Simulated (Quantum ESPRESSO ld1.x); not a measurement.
K III, configuration [Ne] 3s1.75 3p5 3d0.25 (fractional occupations, a model configuration). Calculated with ld1.x of Quantum ESPRESSO 7.5: scalar-relativistic Kohn-Sham, LDA (Slater exchange, Perdew-Wang correlation), spin-polarised, spherical densities, point nucleus; open shells are filled with parallel spins first.

Normalised radial functions P(r) = r R(r), r in bohr:

r           3p up   3d up  3d down
0.00493    0.0018  0.0000   0.0000
0.005603   0.0023  0.0000   0.0000
0.006317   0.0029  0.0000   0.0000
0.00718    0.0037  0.0000   0.0000
0.008096   0.0047  0.0000   0.0000
0.009201   0.0060  0.0000   0.0000
0.01046    0.0076  0.0000   0.0000
0.01179    0.0095  0.0000   0.0000
0.0134     0.0121  0.0001   0.0001
0.01511    0.0150  0.0001   0.0001
0.01717    0.0190  0.0001   0.0001
0.01952    0.0240  0.0002   0.0002
0.02201    0.0297  0.0003   0.0003
0.02501    0.0372  0.0004   0.0004
0.0282     0.0458  0.0005   0.0005
0.03205    0.0570  0.0008   0.0008
0.03643    0.0706  0.0011   0.0011
0.04107    0.0858  0.0016   0.0015
0.04668    0.1051  0.0022   0.0021
0.05263    0.1263  0.0031   0.0030
0.05982    0.1526  0.0043   0.0042
0.06799    0.1826  0.0060   0.0058
0.07666    0.2143  0.0082   0.0080
0.08712    0.2513  0.0114   0.0111
0.09823    0.2885  0.0154   0.0149
0.1116     0.3296  0.0211   0.0204
0.1269     0.3702  0.0286   0.0277
0.1431     0.4056  0.0377   0.0365
0.1626     0.4374  0.0503   0.0487
0.1848     0.4591  0.0663   0.0643
0.2084     0.4663  0.0852   0.0826
0.2368     0.4554  0.1101   0.1067
0.267      0.4239  0.1384   0.1341
0.3035     0.3640  0.1744   0.1690
0.3449     0.2749  0.2168   0.2100
0.3889     0.1646  0.2624   0.2541
0.442      0.0210  0.3168   0.3068
0.4984    -0.1328  0.3725   0.3605
0.5664    -0.3087  0.4353   0.4210
0.6438    -0.4851  0.4996   0.4827
0.7258    -0.6386  0.5584   0.5391
0.8249    -0.7761  0.6165   0.5949
0.9301    -0.8690  0.6630   0.6399
1.057     -0.9205  0.7002   0.6768
1.201     -0.9192  0.7215   0.6994
1.355     -0.8719  0.7247   0.7056
1.54      -0.7806  0.7092   0.6951
1.736     -0.6679  0.6768   0.6689
1.973     -0.5335  0.6244   0.6242
2.242     -0.3993  0.5559   0.5636
2.528     -0.2854  0.4808   0.4951
2.874     -0.1850  0.3941   0.4138
3.24      -0.1138  0.3123   0.3348
3.682     -0.0618  0.2304   0.2533
4.185     -0.0301  0.1593   0.1801
4.719     -0.0137  0.1054   0.1228
5.363     -0.0052  0.0626   0.0756
6.047     -0.0018  0.0353   0.0442
6.873     -0.0005  0.0172   0.0225

3p up: eigenvalue -40.578 eV, 1 radial node at r = 0.450 bohr, <r> = 1.34 bohr, 90 % of the charge inside 2.06 bohr. 3d up: eigenvalue -16.559 eV, 0 radial nodes, <r> = 1.79 bohr, 90 % of the charge inside 2.96 bohr. 3d down (empty): eigenvalue -15.330 eV, 0 radial nodes, <r> = 1.86 bohr, 90 % of the charge inside 3.10 bohr.

The calculation behind this needed 0.65 s on one thread (processor not recorded).
